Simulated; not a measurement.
Reactions of BH₆NSeSi (`NB[SiH2][SeH]`).

Gas-phase electronic energies from the program, PBE0-D4/def2-TZVP geometries. CCSD(T)/CBS adds triple-zeta CCSD(T) − MP2 to the extrapolated MP2 energy (def2 sets, frozen cores). This one scheme is used for every species. Double bonds are as drawn, so ΔE can hold a change between cis and trans. def2 core potentials past Kr. For Br, Ge, Hf, Se outer-core shells are correlated without core-valence functions, which leaves a few kJ/mol of doubt a bond. Scalar relativity is left out up to krypton. One conformer a species, not always the lowest. Close contacts that the SMILES don't draw, and that count in the energies: Se···B 2.25 Å in `B[SiH](F)[SeH]`.

```csv
reaction,HF/CBS(def2) (kcal/mol),CCSD(T)/CBS(def2) (kcal/mol)
`NB[SiH2][SeH]` + H₂Se → `[SeH][SiH2][SeH]` + `BN`,-20.1,-19.1
`NB[SiH2][SeH]` + `C/C(Br)=C\F` → `C/C(BN)=C\F` + `[SeH][SiH2]Br`,-49.3,-45.7
`NB[SiH2][SeH]` + `CNBS` → `SB[SiH2][SeH]` + `CNBN`,5.6,5.1
`NB[SiH2][SeH]` + `B[SiH](F)C=C` → `C=C[SiH2]BN` + `B[SiH](F)[SeH]`,11.4,-2.5
`NB[SiH2][SeH]` + `N=C=C(F)[SiH3]` → `NB[SiH2][SiH3]` + `N=C=C(F)[SeH]`,29.8,25.9
`NB[SiH2][SeH]` + `[F][Hf]([F])([F])[SH]` → `SB[SiH2][SeH]` + `[NH2][Hf]([F])([F])[F]`,18.3,15.3
`NB[SiH2][SeH]` + `C[SiH2]F` → `C[SiH2]BN` + `F[SiH2][SeH]`,3.3,2.6
`NB[SiH2][SeH]` + `Cl[SiH]1C[SiH2]1` → `[SeH][SiH]1C[SiH2]1` + `NB[SiH2]Cl`,-1.5,-1.6
`NB[SiH2][SeH]` + `OC1([SiH3])CC1` → `OC1([SeH])CC1` + `NB[SiH2][SiH3]`,22.3,19.6
`NB[SiH2][SeH]` + `O[SiH2][GeH3]` → `O[SiH2][SiH2][SeH]` + `N[BH][GeH3]`,2.6,0.0
```

Largest T1 diagnostic: 0.016, for `[F][Hf]([F])([F])[SH]`.

Wall times of runs on species here (3 to 13 atoms): PBE0-D4/def2-TZVP relaxation (29 runs), 3.3 s to 2.6 min each; PBE0-D4/def2-TZVP vibrational analysis (18 runs), 4.5 s to 3.3 min each. They ran on 2 to 4 threads of various AMD EPYC, Arm Neoverse and Intel Xeon processors (where recorded). Some hosts were shared, so the times are rough. The program was a development build.
